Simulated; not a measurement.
Reactions of `CO[SiH2][NH][GeH3]`.

Calculated with an electronic-structure code (gas phase, PBE0-D4/def2-TZVP geometries, no zero-point term in ΔE). CBS: MP2 limit from def2 TZ/QZ plus the TZ coupled-cluster correction, frozen cores. This one scheme is used for every species. For Ge, Se outer-core shells are correlated without core-valence functions, which leaves a few kJ/mol of doubt a bond. Scalar relativity is left out up to krypton. One conformer a species, not always the lowest.

Q: Order these by ΔE at CCSD(T)/CBS, lowest first. (Estimate.)
A. `CO[SiH2][NH][GeH3]` + H₂S → `CO[SiH2]S` + `[NH2][GeH3]`
B. `CO[SiH2][NH][GeH3]` + ethanol → `CCO[SiH2]OC` + `[NH2][GeH3]`
C. `CO[SiH2][NH][GeH3]` + `[CH3][Al]([OH])[F]` → `[CH3][Al]([F])[O][GeH3]` + `CO[SiH2]N`
D. `CO[SiH2][NH][GeH3]` + H₂ → `[SiH3][NH][GeH3]` + CH₃OH
E. `CO[SiH2][NH][GeH3]` + `CO[SiH2]S` → `CO[SiH2]S[SiH2]OC` + `[NH2][GeH3]`
F. `CO[SiH2][NH][GeH3]` + `BC#CF` → `FC#[C][GeH3]` + `BN[SiH2]OC`
G. `CO[SiH2][NH][GeH3]` + `[SiH3]C[SeH]` → `[SiH3][SiH2][NH][GeH3]` + `COC[SeH]`
H. `CO[SiH2][NH][GeH3]` + `O[SiH2]S` → `CO[SiH2]S[SiH2]O` + `[NH2][GeH3]`

A: F (-88.7 kJ/mol), B (-36.7 kJ/mol), C (-26.1 kJ/mol), H (-5.4 kJ/mol), E (+3.4 kJ/mol), A (+15.7 kJ/mol), D (+91.9 kJ/mol), G (+179.5 kJ/mol).

Largest T1 diagnostic: 0.014, for `BC#CF`.

Wall times of runs on species here: PBE0-D4/def2-TZVP vibrational analysis (14 runs), 0.15 s to 2.4 min each. They ran on 2 to 4 threads of various AMD EPYC, Arm Neoverse and Intel Xeon processors (where recorded), plus one NVIDIA H100 GPU for 2 of the runs. Some shared hosts and GPUs; development build.
